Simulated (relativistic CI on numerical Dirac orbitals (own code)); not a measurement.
Hs⁶⁺: sensitivity of the levels to the model

Base calculation: Dirac-Coulomb-Breit CI, KLI orbitals optimised for each configuration, model QED, unscaled Slater integrals.

CI space (outside the closed core [Xe] 4f14 5d10 6s2): 5f14 6p6 6d2, 5f14 6p6 6d 7s, 5f14 6p6 7s2, 5f14 6p6 6d 6f, 5f14 6p6 6d 7p, 5f14 6p6 7s 7p, 5f14 6p6 6f2, 5f14 6p5 6d3, 5f14 6p6 6d 6g, 5f14 6p6 6d 7d, 5f14 6p6 6d 8s, 5f14 6p6 6f 7s, 5f14 6p6 6d 8p, 5f14 6p6 7p2, 5f14 6p6 5g2, 5f13 6p6 6d3. Levels of other configurations are missing.

The lowest level and the first level of each name with at least 55 % of one term (blank where a level has no safe partner in the second run):

| Level | Base (cm⁻¹) | Shift (cm⁻¹) |
| --- | --- | --- |
| 5f14 6p6 6d2 3F_2 | 0.0 | 0.0 |
| 5f14 6p6 6d2 3P_0 | 17410.8 | +35.3 |
| 5f14 6p6 6d2 3F_3 | 18471.8 | -168.7 |
| 5f14 6p6 6d2 3F_4 | 28806.9 | -208.4 |
| 5f14 6p6 6d2 3P_1 | 30570.5 | -140.3 |
| 5f14 6p6 6d2 1G_4 | 46048.0 | -320.6 |
| 5f14 6p6 6d2 3P_2 | 48175.8 | -315.2 |
| 5f14 6p6 6d 7s 3D_1 | 65196.4 | -407.5 |
| 5f14 6p6 6d 7s 3D_2 | 69428.6 | -392.5 |
| 5f14 6p6 6d2 1S_0 | 69835.1 | -195.1 |
| 5f14 6p6 6d 7s 3D_3 | 86416.4 | -413.9 |
| 5f14 6p6 6d 7s 1D_2 | 98120.8 | -339.2 |
| 5f14 6p6 7s2 1S_0 | 141036.5 | +630.8 |
| 5f14 6p6 6d 7p 3F°_2 | 142198.6 | -321.4 |
| 5f14 6p6 6d 7p 3D°_1 | 148756.5 | -146.8 |
| 5f14 6p6 7s 7p 3P°_0 | 200929.9 | +612.6 |
| 5f14 6p6 6d 7p 3P°_0 | 212738.5 | +433.1 |
| 5f14 6p6 7s 7p 3P°_1 | 217306.0 | +698.1 |
| 5f14 6p6 6d 7p 3F°_4 | 223995.7 | +93.8 |
| 5f14 6p6 6d 7p 3D°_3 | 225127.1 | +208.7 |
| 5f14 6p6 6d 7p 1P°_1 | 232285.5 | +363.8 |
| 5f14 6p6 7s 7p 3P°_2 | 266833.4 | +1390.7 |

At this charge configurations can still be misplaced by up to about 7 % of their energy. Terms inside the open d or f shell come out 10 to 20 % too wide with unscaled integrals. Levels and lines within the n = 5 or 6 shells can be off by up to 10 % or somewhat more, and those that change n by about 2 %, since core polarisation is missing.

(1) One thing was changed in a second run, which moved the levels as shown. Which?
A. QED terms removed
B. configuration mixing switched off
C. P86 correlation estimate
D. Breit term removed
E. one mean potential for all configurations

Answers

(1) E. One mean potential for all configurations. One potential for all configurations removes the relaxation of the orbitals, which moves whole configurations and changes the integrals a little.

LS names give the leading component of a level, which can be under half, so a name can repeat, a term be missing and a line seem to break the LS rules.

Of two timed runs behind this, the shorter took 1.3 s of wall time and the longer 4 s, on one thread (processor not recorded).
